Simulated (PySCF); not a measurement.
Isomers of C3H12N2Si3, mass 160.031 u with the commonest isotopes. The calculation used PBE0/pcSseg-1 in PySCF (dipole) on a GFN2-xTB geometry, gas phase. One conformer each, none proved a minimum here; rigid rotors.

Question: Order these by radius of gyration √(Σ m r²/M), smallest first.
A. `[CH2:1]=[CH:2][Si@@H:3]([N:4]=[CH2:5])[N:6]([SiH3:7])[SiH3:8]` with C1–C2–Si3–N4 10°, C2–Si3–N4–C5 125°, C2–Si3–N6–Si7 -1°
B. `[N:1]#[C:2][C@@H:3]([SiH3:4])[CH2:5][N:6]([SiH3:7])[SiH3:8]` with C2–C3–C5–N6 62°, C3–C5–N6–Si7 -94°
C. `[H]/[N:1]=[CH:2]\[C@H:3]1[CH2:4][SiH2:5][NH:6][SiH2:7][SiH2:8]1` with N1–C2–C3–C4 145°, C2–C3–C4–Si5 -168°, C3–C4–Si5–N6 -58°, C4–Si5–N6–Si7 30°, Si5–N6–Si7–Si8 -18°
D. `[CH3:1][CH2:2][Si@H:3]([C:4]#[N:5])[N:6]([SiH3:7])[SiH3:8]` with C1–C2–Si3–C4 -57°, C2–Si3–N6–Si7 -15°

Answer: A (2.241 Å), C (2.297 Å), D (2.339 Å), B (2.377 Å).

Question: Order these by dipole moment, smallest first.
A. `[H]/[N:1]=[CH:2]\[C@H:3]1[CH2:4][SiH2:5][NH:6][SiH2:7][SiH2:8]1` with N1–C2–C3–C4 145°, C2–C3–C4–Si5 -168°, C3–C4–Si5–N6 -58°, C4–Si5–N6–Si7 30°, Si5–N6–Si7–Si8 -18°
B. `[N:1]#[C:2][C@@H:3]([SiH3:4])[CH2:5][N:6]([SiH3:7])[SiH3:8]` with C2–C3–C5–N6 62°, C3–C5–N6–Si7 -94°
C. `[CH2:1]=[CH:2][Si@@H:3]([N:4]=[CH2:5])[N:6]([SiH3:7])[SiH3:8]` with C1–C2–Si3–N4 10°, C2–Si3–N4–C5 125°, C2–Si3–N6–Si7 -1°
D. `[CH3:1][SiH2:2][N:3]([SiH3:4])[SiH2:5][CH2:6][C:7]#[N:8]` with C1–Si2–N3–Si4 -103°, Si2–N3–Si5–C6 43°, N3–Si5–C6–C7 -80°
E. `[CH3:1][CH2:2][Si@H:3]([C:4]#[N:5])[N:6]([SiH3:7])[SiH3:8]` with C1–C2–Si3–C4 -57°, C2–Si3–N6–Si7 -15°
F. `[CH3:1][NH:2][Si:3]([SiH3:4])([SiH3:5])[CH2:6][C:7]#[N:8]` with C1–N2–Si3–Si4 46°, N2–Si3–C6–C7 -171°

Answer: C (1.21 D), A (2.83 D), D (3.20 D), B (3.63 D), E (3.80 D), F (5.21 D).

Question: Order these by rotational constant C, largest first.
A. `[CH3:1][NH:2][Si:3]([SiH3:4])([SiH3:5])[CH2:6][C:7]#[N:8]` with C1–N2–Si3–Si4 46°, N2–Si3–C6–C7 -171°
B. `[CH3:1][CH2:2][Si@H:3]([C:4]#[N:5])[N:6]([SiH3:7])[SiH3:8]` with C1–C2–Si3–C4 -57°, C2–Si3–N6–Si7 -15°
C. `[H]/[N:1]=[CH:2]\[C@H:3]1[CH2:4][SiH2:5][NH:6][SiH2:7][SiH2:8]1` with N1–C2–C3–C4 145°, C2–C3–C4–Si5 -168°, C3–C4–Si5–N6 -58°, C4–Si5–N6–Si7 30°, Si5–N6–Si7–Si8 -18°
D. `[CH3:1][SiH2:2][N:3]([SiH3:4])[SiH2:5][CH2:6][C:7]#[N:8]` with C1–Si2–N3–Si4 -103°, Si2–N3–Si5–C6 43°, N3–Si5–C6–C7 -80°
E. `[CH2:1]=[CH:2][Si@@H:3]([N:4]=[CH2:5])[N:6]([SiH3:7])[SiH3:8]` with C1–C2–Si3–N4 10°, C2–Si3–N4–C5 125°, C2–Si3–N6–Si7 -1°

Answer: A (752.1 MHz), E (676.5 MHz), D (638.7 MHz), C (618.8 MHz), B (604.8 MHz).

```
                             SMILES  point group  Ia (u·Å²)  Ib (u·Å²)  Ic (u·Å²)      κ  μa (D)  μb (D)  μc (D)
[H]/N=C\[C@H]1C[SiH2]N[SiH2][SiH2]1           C1     288.73     583.07     816.67  -0.56    2.80    0.37    0.26
       CC[Si@H](C#N)N([SiH3])[SiH3]           C1     355.27     560.36     835.67  -0.27    1.12    3.46    1.11
         C[SiH2]N([SiH3])[SiH2]CC#N           C1     302.46     586.74     791.20  -0.57    2.45    1.93    0.68
     C=C[Si@@H](N=C)N([SiH3])[SiH3]           C1     347.49     512.82     747.06  -0.21    0.52    0.09    1.09
  N#C[C@@H]([SiH3])CN([SiH3])[SiH3]           C1     309.48     673.73     825.33  -0.73    0.45    3.34    1.35
         CN[Si]([SiH3])([SiH3])CC#N           C1     468.04     578.57     671.92  -0.26    4.99    1.10    1.04
```

Timing: 6 timed runs behind this (PBE0/pcSseg-1 NMR shielding; inputs of 20 atoms) took 44 s to 3.1 min of wall time each (median 70 s), on one thread of various Arm Neoverse and Intel Xeon processors. The hosts were shared with other jobs.
